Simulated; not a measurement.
Molecular dynamics of FH7O2Si2

Input:

```yaml
crystal:
  periodic: [false, false, false]
  atoms:
    - { symbol: Si, position_ang: [-1.279904, 0.29097, -0.438671] }
    - { symbol: F, position_ang: [-1.579758, -1.483733, -1.066313] }
    - { symbol: H, position_ang: [-1.305379, 0.761343, -1.839832] }
    - { symbol: H, position_ang: [-2.497581, 0.139505, 0.401571] }
    - { symbol: O, position_ang: [-0.53666, 1.643278, 0.284549] }
    - { symbol: H, position_ang: [-0.40679, -1.535592, -0.566742] }
    - { symbol: O, position_ang: [0.16406, -0.759266, -0.038546] }
    - { symbol: Si, position_ang: [1.736159, -0.285792, 0.422076] }
    - { symbol: H, position_ang: [-0.795194, 1.821778, 1.192695] }
    - { symbol: H, position_ang: [1.692185, 0.247661, 1.807262] }
    - { symbol: H, position_ang: [2.532377, -1.543567, 0.385482] }
    - { symbol: H, position_ang: [2.276486, 0.703517, -0.543536] }
basis:
  gaussian: { orbitals: def2-SVP }
hamiltonian:
  xc: pbe0
  dispersion: d4
md:
  timestep: 0.5
  n_steps: 200
  ensemble: nve
  temperature: 300.0
  initial_velocities: maxwell_boltzmann
  seed: 3101
```

Launched with:

```bash
$ dft run input.yaml --threads 2 --pin off --max-ram 3072MiB --backend cpu --events-out ev --progress --plain --runs-dir out
```

It starts at the highest image of a converged band, a first-order saddle point between two minima.

Output, in part (step lines, the closing report, with atoms numbered from 0):

```
md step     0: t =     0.00 fs  T =   300.0 K  F+E_penalty+E_count = -22658.77473022 eV  E_kin = 0.387780 eV  conserved = -22658.38695022 eV  (24 SCF iters)
md step    97: t =    48.50 fs  T =   223.3 K  F+E_penalty+E_count = -22658.67486737 eV  E_kin = 0.288609 eV  conserved = -22658.38625846 eV  (29 SCF iters)
md step    98: t =    49.00 fs  T =   236.1 K  F+E_penalty+E_count = -22658.69147750 eV  E_kin = 0.305160 eV  conserved = -22658.38631748 eV  (29 SCF iters)
md step    99: t =    49.50 fs  T =   251.6 K  F+E_penalty+E_count = -22658.71172657 eV  E_kin = 0.325244 eV  conserved = -22658.38648264 eV  (29 SCF iters)
md step   100: t =    50.00 fs  T =   267.9 K  F+E_penalty+E_count = -22658.73302621 eV  E_kin = 0.346314 eV  conserved = -22658.38671256 eV  (29 SCF iters)
md step   101: t =    50.50 fs  T =   282.3 K  F+E_penalty+E_count = -22658.75178821 eV  E_kin = 0.364861 eV  conserved = -22658.38692715 eV  (29 SCF iters)
md step   102: t =    51.00 fs  T =   292.1 K  F+E_penalty+E_count = -22658.76466313 eV  E_kin = 0.377616 eV  conserved = -22658.38704719 eV  (29 SCF iters)
md step   103: t =    51.50 fs  T =   296.1 K  F+E_penalty+E_count = -22658.76976209 eV  E_kin = 0.382730 eV  conserved = -22658.38703223 eV  (29 SCF iters)
[... lines left out ...]
Total energy: -22658.64152973 eV, -832.6897176386 hartree
Atom 0 at    -1.352421     0.269330    -0.644277 Å, force    -0.298037    -0.271389     1.297806 eV/Å
Atom 1 at    -1.733429    -1.281165    -1.177418 Å, force     0.565916     0.841859     0.519362 eV/Å
Atom 2 at    -0.949655     0.869714    -1.897955 Å, force     0.218806     0.280386    -0.593330 eV/Å
Atom 3 at    -2.719785     0.583154    -0.049800 Å, force     0.617307    -0.012600    -0.122535 eV/Å
Atom 4 at    -0.301325     1.317574     0.372867 Å, force    -0.950827    -0.918473    -0.881209 eV/Å
Atom 5 at     0.359152    -1.952449     0.330190 Å, force    -0.339174     0.069711    -0.008596 eV/Å
Atom 6 at     0.195025    -1.012083     0.504567 Å, force     1.337488     0.275680    -0.298041 eV/Å
Atom 7 at     1.718018    -0.083910     0.354843 Å, force    -1.205253     0.234692    -0.437902 eV/Å
Atom 8 at    -0.409544     1.110379     1.308418 Å, force    -0.254867     0.169008     0.093577 eV/Å
Atom 9 at     1.877706     0.924028     1.457726 Å, force     0.246449    -0.495955    -0.112412 eV/Å
Atom 10 at     2.791895    -1.137952     0.380114 Å, force    -0.164115     0.021736     0.193485 eV/Å
Atom 11 at     1.741867     0.540229    -1.017970 Å, force     0.226308    -0.194655     0.349795 eV/Å
Dipole moment:     0.344394    -0.169817     0.367430 e Å
```

The steps, from the saved trajectory:

```
time (fs)  T (K)  potential energy less start (eV)  conserved less start (meV/atom)
      0.0    300                             0.000                             0.00
      3.0    227                             0.095                             0.05
      6.0    170                             0.168                             0.04
      9.0    115                             0.240                             0.05
     12.0    130                             0.220                             0.06
     15.0    208                             0.119                             0.01
     18.0    194                             0.137                             0.06
     21.0    211                             0.115                             0.02
     24.0    172                             0.166                             0.04
     27.0    151                             0.193                             0.06
     30.0    189                             0.144                             0.01
     33.0    156                             0.187                             0.07
     36.0    205                             0.122                            -0.01
     39.0    154                             0.190                             0.06
     42.0    180                             0.156                             0.03
     45.0    197                             0.134                             0.04
     48.0    214                             0.112                             0.06
     51.0    292                             0.010                            -0.01
     54.0    274                             0.034                             0.07
     57.0    337                            -0.048                            -0.01
     60.0    308                            -0.011                             0.02
     63.0    263                             0.049                             0.07
     66.0    292                             0.011                            -0.01
     69.0    264                             0.047                             0.03
     72.0    292                             0.011                             0.04
     75.0    291                             0.012                             0.02
     78.0    289                             0.014                             0.01
     81.0    301                             0.000                             0.04
     84.0    293                             0.010                             0.05
     87.0    342                            -0.055                            -0.03
     90.0    272                             0.037                             0.05
     93.0    218                             0.107                             0.06
     96.0    197                             0.133                             0.00
     99.0    167                             0.172                             0.06
```

All steps were run. The conserved energy stayed within 0.088 meV per atom of its start (net change 0.0099 meV per atom), so the integration is sound. A run of 0.1 ps of so small a system gives no equilibrium averages. The orbitals stay closed-shell, which can raise the energy where a bond breaks towards radicals; this wasn't checked here.

Between its relaxed ends the band would form Si1–O7, F2–H6 and break Si1–F2, H6–O7. These pairs go: Si1–O7 1.83 → 2.31 Å, F2–H6 1.28 → 2.67 Å, Si1–F2 1.91 → 1.68 Å, H6–O7 1.10 → 0.97 Å. In the last frame they stand as before the step (other bonds may differ from the relaxed reactants and products). It ends as FH3OSi + H4OSi. Pairs count as bonded within 1.25 times the sum of covalent radii (0.12 Å more for H–H).

Last frame:

```xyz
12
Properties=species:S:1:pos:R:3
Si -1.352 0.269 -0.644
F -1.733 -1.281 -1.177
H -0.950 0.870 -1.898
H -2.720 0.583 -0.050
O -0.301 1.318 0.373
H 0.359 -1.952 0.330
O 0.195 -1.012 0.505
Si 1.718 -0.084 0.355
H -0.409 1.110 1.308
H 1.878 0.924 1.458
H 2.792 -1.138 0.380
H 1.742 0.540 -1.018
```

Time of the run: 7.8 min on 2 threads of Intel(R) Xeon(R) 6975P-C (Granite Rapids) (shared host), peak memory 0.28 GiB.
